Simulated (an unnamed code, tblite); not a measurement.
Cost and result up the ladder for Mn(bpy)Cl2 (C₁₀H₈Cl₂MnN₂) (23 atoms). Charge 0, multiplicity 6. Geometry: PBE-D4/def2-SVP.

Cartesian coordinates in Å:
```
Mn -1.2133 1.0705 -1.9272
N -0.3497 -0.8020 -1.2821
C -0.5392 -1.9558 -1.9526
C -0.1959 -3.1989 -1.4144
C 0.3310 -3.2457 -0.1114
C 0.4900 -2.0537 0.6017
C 0.1432 -0.8345 -0.0126
C 0.2571 0.4820 0.6470
C 1.0249 0.7173 1.8043
C 1.0723 2.0078 2.3401
C 0.3722 3.0429 1.6952
C -0.3509 2.7415 0.5381
N -0.4303 1.4906 0.0422
H -1.0088 -1.8568 -2.9447
H -0.3484 -4.1136 -2.0044
H 0.5968 -4.2077 0.3516
H 0.8583 -2.0691 1.6368
H 1.5982 -0.0986 2.2658
H 1.6664 2.2108 3.2436
H 0.3926 4.0735 2.0769
H -0.8729 3.5174 -0.0450
Cl -3.1450 0.1811 -2.6494
Cl -0.3487 2.9010 -2.8997
```

The unnamed code on 2 threads of AMD EPYC 7R13 on a shared host and a share (18 GiB) of an NVIDIA H100 80GB HBM3; xTB runs through tblite. Times are rough, summed over both states, and most runs start from the orbitals of an earlier one. No level here is sound enough to serve as a yardstick. The other state is a doublet at its own geometry.

The xTB rows come from tblite. Correlated methods freeze 27 core orbitals; core or outer-core shells of Mn are correlated, in sets that lack core-valence functions. Single mean-field runs in def2-TZVP are fitted with def2-universal-jkfit. The order of the spin states hangs on the level: the quartet lies 0.19 eV below the sextet at LDA (SPW92)/def2-TZVP, but 0.17 eV above it at PBE-D4/def2-TZVP. The quartet is doubtful at LDA (SPW92)/def2-TZVP (⟨S²⟩ 4.14, where a pure state has 3.75). The quartet is doubtful at PBE-D4/def2-TZVP (⟨S²⟩ 4.15, where a pure state has 3.75).

Run but left out: HF/STO-3G, HF/def2-TZVP, MP2/def2-TZVP (sextet: ⟨S²⟩ 9.42 to 9.90, where a pure state has 8.75); r2SCAN-D4/def2-TZVP, PBE0-D4/def2-TZVP, ωB97M-V/def2-TZVP (doublet: ⟨S²⟩ 1.12 to 1.49, where a pure state has 0.75).

Correlated methods converge slowly with the basis.

xTB has no spin-polarisation term.

```
                level  functions  wall time
             GFN2-xTB         83          -
             GFN1-xTB         91          -
LDA (SPW92)/def2-TZVP        539       11 s
     PBE-D4/def2-TZVP        539       13 s
    RPA@PBE/def2-TZVP        539       19 s
```

Estimate what each level gives for the doublet − sextet (eV).


```json
{"level": "GFN2-xTB", "doublet − sextet (eV)": "-2.34", "remarks": "–"}
{"level": "GFN1-xTB", "doublet − sextet (eV)": "-2.05", "remarks": "–"}
{"level": "LDA (SPW92)/def2-TZVP", "doublet − sextet (eV)": "0.50", "remarks": "–"}
{"level": "PBE-D4/def2-TZVP", "doublet − sextet (eV)": "0.97", "remarks": "spin-contaminated (⟨S²⟩ 1.01) (doublet)"}
{"level": "RPA@PBE/def2-TZVP", "doublet − sextet (eV)": "1.95", "remarks": "spin-contaminated (⟨S²⟩ 1.01) (doublet)"}
```
